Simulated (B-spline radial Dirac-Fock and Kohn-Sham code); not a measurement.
Magnetic form factor of the 5f shell of Cf⁹⁺

System: Cf⁹⁺, configuration 1s2 2s2 2p6 3s2 3p6 3d10 4s2 4p6 4d10 4f14 5s2 5p6 5d10 5f7 6s2 6p2.

The computed values come from a radial B-spline solver: Dirac-Fock orbitals of the configuration average with a finite nucleus. ⟨j_K⟩ is the integral of the 5f radial density with the spherical Bessel function j_K(4πsr), s = sin θ/λ.

| s (Å⁻¹) | ⟨j0⟩ | ⟨j2⟩ | ⟨j4⟩ | ⟨j6⟩ |
| --- | --- | --- | --- | --- |
| 0 | 1.0000 | 0.0000 | 0.0000 | 0.0000 |
| 0.05 | 0.9797 | 0.0081 | 0.0000 | 0.0000 |
| 0.1 | 0.9212 | 0.0310 | 0.0004 | 0.0000 |
| 0.15 | 0.8310 | 0.0650 | 0.0019 | 0.0000 |
| 0.2 | 0.7189 | 0.1048 | 0.0054 | 0.0002 |
| 0.25 | 0.5957 | 0.1449 | 0.0117 | 0.0006 |
| 0.3 | 0.4715 | 0.1801 | 0.0211 | 0.0016 |
| 0.35 | 0.3550 | 0.2069 | 0.0334 | 0.0034 |
| 0.4 | 0.2521 | 0.2234 | 0.0477 | 0.0062 |
| 0.45 | 0.1661 | 0.2291 | 0.0630 | 0.0103 |
| 0.5 | 0.0981 | 0.2251 | 0.0779 | 0.0156 |
| 0.6 | 0.0121 | 0.1949 | 0.1028 | 0.0290 |
| 0.7 | -0.0226 | 0.1494 | 0.1166 | 0.0441 |
| 0.8 | -0.0260 | 0.1023 | 0.1183 | 0.0579 |
| 0.9 | -0.0146 | 0.0620 | 0.1102 | 0.0681 |
| 1 | 0.0010 | 0.0318 | 0.0956 | 0.0737 |
| 1.1 | 0.0150 | 0.0117 | 0.0782 | 0.0746 |
| 1.2 | 0.0251 | 0.0003 | 0.0604 | 0.0718 |
| 1.4 | 0.0325 | -0.0054 | 0.0302 | 0.0585 |
| 1.6 | 0.0284 | 0.0000 | 0.0108 | 0.0416 |

Radial moments of the shell: ⟨r²⟩ = 1.113, ⟨r⁴⟩ = 2.018, ⟨r⁶⟩ = 5.506 in powers of bohr.
